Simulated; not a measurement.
Reactions of `C[SiH2][NH][GeH3]`.

Program: an electronic-structure code. Geometries: PBE0-D4/def2-TZVP. ΔE: electronic, gas phase. CCSD(T)/CBS is the MP2 limit (def2-TZVPP, def2-QZVPP) plus CCSD(T) − MP2 in def2-TZVPP, frozen cores. This one scheme is used for every species. Functionals use def2-TZVPP. For As, Br, Ga, Ge, Se outer-core shells are correlated without core-valence functions, which leaves a few kJ/mol of doubt a bond. Scalar relativity is left out up to krypton. Each species was taken in one conformer, which may not be the lowest.

| reaction | CCSD/CBS(def2) (kJ/mol) | HF/CBS(def2) (kJ/mol) | ωB97M-V (kJ/mol) | CCSD(T)/CBS(def2) (kJ/mol) |
| --- | --- | --- | --- | --- |
| `C[SiH2][NH][GeH3]` + `C1CC1` → `C[SiH2]C1CC1` + `[NH2][GeH3]` | 59 | 71 | 57 | 57 |
| `C[SiH2][NH][GeH3]` + `[CH3][AlH2]` → `[AlH2][CH2][GeH3]` + `C[SiH2]N` | 13 | 23 | 14 | 12 |
| `C[SiH2][NH][GeH3]` + `O[SiH](F)S` → `O[SiH](F)[S][GeH3]` + `C[SiH2]N` | -39 | -34 | -42 | -39 |
| `C[SiH2][NH][GeH3]` + `CNC` → `C[N](C)[GeH3]` + `C[SiH2]N` | 13 | 22 | 12 | 11 |
| `C[SiH2][NH][GeH3]` + `O[AsH2]` → `C[SiH2][AsH]O` + `[NH2][GeH3]` | 36 | 51 | 34 | 34 |
| `C[SiH2][NH][GeH3]` + `N=CBO` → `OB/C=[N]/[GeH3]` + `C[SiH2]N` | 26 | 21 | 26 | 26 |
| `C[SiH2][NH][GeH3]` + `C[NH][Ga]([Cl])[Cl]` → `C[N](C)[Ga]([Cl])[Cl]` + `[SiH3][NH][GeH3]` | 73 | 73 | 74 | 72 |
| `C[SiH2][NH][GeH3]` + `OB(F)Br` → `COB(F)Br` + `[SiH3][NH][GeH3]` | 98 | 86 | 99 | 99 |
| `C[SiH2][NH][GeH3]` + `F[SiH2]F` → `F[SiH](F)[GeH3]` + `C[SiH2]N` | 7 | 21 | 4 | 7 |
| `C[SiH2][NH][GeH3]` + `O=C[SeH]` → `C[SiH2][Se]C=O` + `[NH2][GeH3]` | -3 | 10 | -3 | -6 |

Largest T1 diagnostic: 0.015, for `O=C[SeH]`.

Wall-clock times of runs on species here (5 to 15 atoms): PBE0-D4/def2-TZVPP single point (24 runs), 0.6 to 4.2 s each; CCSD(T)/def2-QZVPP single point (2 runs), 11 s to 6.2 min each. They ran on 2 to 4 threads of various AMD EPYC, Arm Neoverse and Intel Xeon processors (where recorded). Some hosts were shared, and the program was a development build.
